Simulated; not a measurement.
Values are calculated unless marked as measured or tabulated.
Dipole-allowed excitations along the series with 80 electrons in [Hg]. Level of theory: scalar-relativistic Kohn-Sham, exchange-only LDA, spin-unpolarised, spherical densities, finite nucleus; Fermi nuclear charge, rms radius of each element as measured or else 0.836 A^(1/3) + 0.57 fm (a radial shooting solver on a logarithmic mesh with Libxc functionals). Time-dependent linear response with the Hartree and adiabatic exchange-only LDA kernel, continuum included through the Sternheimer equations, no spin-orbit coupling, so fine structure and intercombination lines are absent. Lines are the poles of the dipole polarisability below minus the highest occupied eigenvalue, found on a grid refined at the orbital gaps; the lowest seven at most are given, and weak or close lines can be missed. The first line takes the name of the lowest orbital gap if no other gap lies below it; otherwise a line is named after a gap within 0.6 % of it, if that gap stands alone.

species  -e(HOMO) (eV)  lowest orbital gap (eV)  first line (eV)     f  strongest line (eV)  its f  static alpha (bohr^3)
Cm16+           306.12             6s-6p 45.924   50.034 (6s-6p)  1.95  158.33 (unassigned)   10.5                  1.027
Bk17+           334.14             6s-6p 49.299   53.546 (6s-6p)  1.96  166.95 (unassigned)   8.06                 0.9166

Estimate the first line of Cf18+, its oscillator strength and the static polarisability.

Answer. 57.207 eV (6s-6p), f = 1.98, alpha = 0.8207 bohr^3.

Cost: 3 timed runs behind this took 5 to 7.5 s of wall time each, on one thread (processor not recorded).
